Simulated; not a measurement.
Gas-phase electronic energies from the program, PBE0-D4/def2-TZVP geometries. CCSD(T)/CBS adds triple-zeta CCSD(T) − MP2 to the extrapolated MP2 energy (def2 sets, frozen cores). DFT in def2-TZVPP. B3LYP here is the variant with VWN-RPA as its local correlation; programs differ in this. def2 core potentials past Kr. For Sn outer-core shells are correlated without core-valence functions, which leaves a few kJ/mol of doubt a bond. Each species was taken in one conformer, which may not be the lowest.

Consider the cleavage of the Sn–Si bond: `C=C[SiH2][SnH3]` + `OC(F)(F)F` → `FC(F)(F)[O][SnH3]` + `C=C[SiH3]`.

`C=C[SiH2][SnH3]`:

```xyz
12

C    -0.095    1.208   -2.084
C    -0.151    0.039   -1.451
Si    0.910   -0.381    0.018
Sn   -0.533   -0.614    2.128
H     0.603    1.986   -1.789
H    -0.740    1.439   -2.927
H    -0.874   -0.699   -1.795
H     1.914    0.700    0.216
H     1.624   -1.669   -0.201
H    -1.788   -1.749    1.879
H    -1.256    0.879    2.537
H     0.386   -1.140    3.469
```

`OC(F)(F)F`:

Z-matrix (Å, degrees):
```
C
F 1 1.340
F 1 1.319 2 108.6
O 1 1.341 2 112.3 3 -120.0
F 1 1.340 2 106.5 3 116.8
H 4 0.964 1 109.1 2 -59.9
```

`FC(F)(F)[O][SnH3]`:

Z-matrix (Å, degrees):
```
C
F 1 1.361
F 1 1.348 2 105.5
F 1 1.333 2 107.0 3 113.7
O 1 1.309 2 112.5 3 -123.6
Sn 5 2.012 1 121.9 2 37.6
H 6 1.696 5 105.4 1 -80.2
H 6 1.696 5 106.2 1 41.6
H 6 1.694 5 100.0 1 161.2
```

`C=C[SiH3]`:

```xyz
9

C    -0.334    0.081   -1.506
C    -0.615   -0.295   -0.261
Si    0.497    0.066    1.185
H     0.574    0.628   -1.746
H    -0.994   -0.138   -2.340
H    -1.541   -0.840   -0.087
H    -0.213    0.882    2.208
H     1.690    0.811    0.703
H     0.935   -1.195    1.843
```

| level | ΔE (kJ/mol) | difference from CCSD(T)/CBS |
| --- | --- | --- |
| PBE-D4 | 0.6 | 14.2 |
| r2SCAN-D4 | -11.0 | 2.6 |
| PBE0-D4 | 1.9 | 15.5 |
| B3LYP-D4 | -15.4 | -1.8 |
| ωB97X-V | -19.0 | -5.4 |
| ωB97M-V | -15.8 | -2.2 |
| B2PLYP | -17.6 | -4.0 |
| PBE | -0.2 | 13.4 |
| r2SCAN | -11.3 | 2.3 |
| PBE0 | 0.9 | 14.5 |
| B3LYP | -16.6 | -3.0 |
| HF/def2-TZVPP | -28.9 | -15.3 |
| MP2/def2-TZVPP | -12.2 | 1.4 |
| SCS-MP2/def2-TZVPP | -20.4 | -6.8 |
| CCSD/def2-TZVPP | -13.9 | -0.3 |
| CCSD(T)/def2-TZVPP | -13.0 | 0.6 |
| HF/def2-QZVPP | -31.4 | -17.8 |
| MP2/def2-QZVPP | -13.5 | 0.1 |
| SCS-MP2/def2-QZVPP | -21.4 | -7.8 |
| HF/CBS(def2) | -31.7 | -18.1 |
| MP2/CBS(def2) | -12.9 | 0.7 |
| CCSD/CBS(def2) | -14.6 | -1.0 |
| CCSD(T)/CBS | -13.6 | 0 |

Largest T1 diagnostic among the species: 0.013.

In def2-TZVPP, CCSD(T) changes the Hartree–Fock value by +15.9 kJ/mol (the triples alone add +0.9 kJ/mol) and MP2 changes it by +16.7 kJ/mol.

CCSD(T)/CBS has its own doubt, a few kJ/mol and more with outer-core shells, so smaller differences from it don't rank the levels.

Wall-clock times of runs on species here (6 to 12 atoms): PBE-D4/def2-TZVPP single point (4 runs), 1.4 to 2.7 s each; r2SCAN-D4/def2-TZVPP single point (4 runs), 2.7 to 5.5 s each; B97M-V/def2-TZVPP single point (3 runs), 3.9 to 8 s each; wB97M-V/def2-TZVPP single point (4 runs), 5.5 to 14 s each; PBE0-D4/def2-TZVP relaxation (4 runs), 13 to 47 s each; PBE0-D4/def2-TZVP vibrational analysis (3 runs), 60 s to 2.8 min each. They ran on 2 to 4 threads of Arm Neoverse V1 or Intel Xeon 6975P-C (where recorded). Some hosts were shared with other jobs. The program was a development build.
